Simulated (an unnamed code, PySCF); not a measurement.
Reaction R1 → P1, each structure at its B3LYP-D3(BJ)/def2-TZVP stationary point, reached from a drawn start; harmonic modes at that level show minima.
R1, Ge2H9NO (SMILES N.[GeH3][O][GeH3]) (charge 0, multiplicity 1, Z-matrix in Å and degrees):
```
O
Ge 1 1.7842
Ge 1 1.7987 2 126.33
H 3 1.5325 1 108.30 2 118.73
H 3 1.5325 4 113.08 1 -120.04
H 2 1.5360 1 105.30 3 179.89
H 2 1.5417 6 111.27 1 -118.44
H 2 1.5418 6 111.27 7 -123.11
H 3 1.5492 4 110.24 5 -123.90
H 1 2.1795 2 138.54 6 0.21
N 10 1.0157 1 135.77 2 179.71
H 11 1.0131 10 108.02 1 121.97
H 11 1.0131 12 107.63 10 -116.41
```
P1, Ge2H9NO (SMILES [NH2][GeH3].[OH][GeH3]) (charge 0, multiplicity 1, Z-matrix in Å and degrees):
```
O
H 1 0.9624
Ge 1 1.8019 2 113.29
H 3 1.5304 1 103.67 2 -176.09
H 3 1.5388 4 112.17 1 -117.97
H 3 1.5408 4 111.87 5 -124.70
H 1 2.2701 2 108.18 3 -154.51
N 7 1.0137 1 135.00 2 71.00
H 8 1.0117 7 109.25 1 144.94
Ge 8 1.8485 9 113.50 7 124.20
H 10 1.5390 8 108.06 9 166.77
H 10 1.5400 11 110.26 8 116.78
H 10 1.5512 11 107.97 12 118.42
```

P less R. No zero-point or thermal terms; no spin–orbit coupling. One arrangement of each flexible species, with no search for the lowest. No counterpoise correction.

Frozen-core correlation throughout. In cc and def2 sets filled d and f shells under p-block atoms count as core.

Run with the unnamed code (Gaussian basis) for Hartree–Fock, density functionals and correlated methods; PySCF for the D3/D4 terms. All values are computed, each at the level named.

### Question
What is the computed reaction energy (wB97X-V/def2-TZVPPD)?

### Answer
7.8 kcal/mol

### Question
What is the computed reaction energy (CCSD(T)/aug-cc-pVDZ)?

### Answer
8.3 kcal/mol

### Question
Estimate the reaction energy that B2PLYP-D3(BJ)/def2-TZVPPD returns for this input.

### Answer
8.8 kcal/mol

The unnamed code is an electronic-structure program.
